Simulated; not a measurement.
`B[SiH2][SiH](C)F` + `N[SiH3]` → `B[SiH2]N[SiH3]` + `C[SiH2]F` at 700 K and 1 bar (cleavage of the Si–Si bond).

Calculated with an electronic-structure code (gas phase, PBE0-D4/def2-TZVP geometries, no zero-point term in ΔE). CCSD(T)/CBS adds triple-zeta CCSD(T) − MP2 to the extrapolated MP2 energy (def2 sets, frozen cores). This one scheme is used for every species. Each species was taken in one conformer, which may not be the lowest.

| species | CCSD(T)/CBS energy (Eh) | H − E (kJ/mol) | S (J/(mol·K)) |
| --- | --- | --- | --- |
| `B[SiH2][SiH](C)F` | -745.64707 | 325.0 | 545.1 |
| `N[SiH3]` | -346.80422 | 180.7 | 336.4 |
| `B[SiH2]N[SiH3]` | -662.46710 | 295.2 | 505.3 |
| `C[SiH2]F` | -430.00374 | 203.1 | 369.0 |

H − E and S are ideal-gas, rigid-rotor, harmonic terms from PBE0-D4/def2-TZVP, for one conformer and one mirror image of each species. 1 Eh = 2625.50 kJ/mol, R = 8.31446 J/(mol·K).

Question: By hand: ΔE, ΔH, ΔS and ΔG.

Answer: ΔE = (-662.46710) + (-430.00374) − (-745.64707) − (-346.80422) = -0.01955 Eh = -51.3 kJ/mol. Δ(H − E) = 295.2 + 203.1 − 325.0 − 180.7 = -7.4, so ΔH = -58.7 kJ/mol. ΔS = 505.3 + 369.0 − 545.1 − 336.4 = -7.2 J/(mol·K). ΔG = -58.7 − 700 × (-7.2)/1000 = -53.7 kJ/mol.

Question: By hand: the equilibrium constant, and the temperature at which ΔG would vanish if ΔH and ΔS stayed fixed.

Answer: log₁₀ K = −ΔG/(RT ln 10) = 4.0. ΔG = 0 at ΔH/ΔS = 8153 K, far beyond where these terms or the molecules hold.

The number of gas molecules stays the same, so ΔS is small and ΔH decides. A doubt of 5 kJ/mol in ΔE shifts log₁₀ K by 0.4 here. Other conformers and mirror images would add mixing entropy, several J/(mol·K) or more a flexible species. Modes under 60 cm⁻¹, often nearly free rotors, make the harmonic entropy too high. These are equilibria of isolated gas molecules and say nothing of rates. Largest T1 diagnostic: 0.013 (customary marks: 0.02 for closed shells, 0.045 for open ones).

Wall-clock times of runs on species here (7 to 13 atoms): PBE0-D4/def2-TZVP relaxation (4 runs), 4 s to 1.9 min each; PBE0-D4/def2-TZVP vibrational analysis (4 runs), 15 s to 2.6 min each. They ran on 2 to 4 threads of various AMD EPYC and Arm Neoverse processors (where recorded). Some hosts were shared, so the times are rough. The program was a development build.
